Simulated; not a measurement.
The numbers below are computed, except where a source is named.
Initial-state core-level shifts of neutral fermium when its valence configuration changes from [Rn] 5f12 7s2. Code: a radial shooting solver on a logarithmic mesh with Libxc functionals. Model: Dirac Kohn-Sham, PBE, spin-unpolarised, spherical densities, finite nucleus; open shells fill j = l - 1/2 first; Fermi nuclear charge, rms radius 5.89 fm (estimated from 0.836 A^(1/3) + 0.57 fm). Shifts are changes of the shell-averaged eigenvalues in eV (positive: less bound); the change of the density at the nucleus, which sets a Mossbauer isomer shift, is in e/bohr^3, on a base of 1.218e+07.

valence                3s       4d       4f       5s  density at nucleus
5f11 7s2 7p1       -7.885   -7.873   -7.902   -7.844                +363
5f11 6d1 7s2       -5.617   -5.601   -5.633   -5.564                +257
5f12 6d0.5 7s1.5   +0.105   +0.106   +0.106   +0.111                -130
5f11.5 6d0.5 7s2   -2.813   -2.809   -2.823   -2.797                +127
5f12 6d1 7s1       +0.146   +0.149   +0.148   +0.158                -255
5f10 6d2 7s2      -11.390  -11.324  -11.399  -11.194                +526
5f12 7s1 7p1       -1.313   -1.316   -1.315   -1.319                -214
5f13 6d0.5 7s0.5   +4.340   +4.357   +4.376   +4.379                -517
5f12 7p2           -2.491   -2.498   -2.495   -2.503                -460

Timing: 10 timed runs behind this took 0.22 to 0.73 s of wall time each (median 0.24 s), on one thread (processor not recorded).
